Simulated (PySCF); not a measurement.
**Correlation energy of Cm(2+) (curium, charge +2)**

[Rn] 5f8, high-spin 7F determinant. Computed with PySCF 2.14 in cc-pVDZ-X2C (9s8p6d4f1g, 100 functions), with the spin-free X2C one-electron Hamiltonian (Gaussian nucleus). Frozen: [Xe] 4f14 5d10; 16 electrons correlated.

| level | correlation energy (mhartree) |
| --- | --- |
| CCSD | -475.87 |
| (T) | -13.63 |
| CCSD(T) | -489.50 |

Diagnostics: T1 = 0.0079, D1 = 0.0171, largest double amplitude 0.020.

Task: Is a single reference adequate?

Result: Yes, within this model without spin-orbit coupling: T1 lies below 0.03 and no double amplitude reaches 0.07.

Timing: the PySCF run behind this took 24 s of wall time on one thread of Arm Neoverse V2. The host was shared, so the time is rough. Work shared with other runs, such as the integrals, isn't counted.
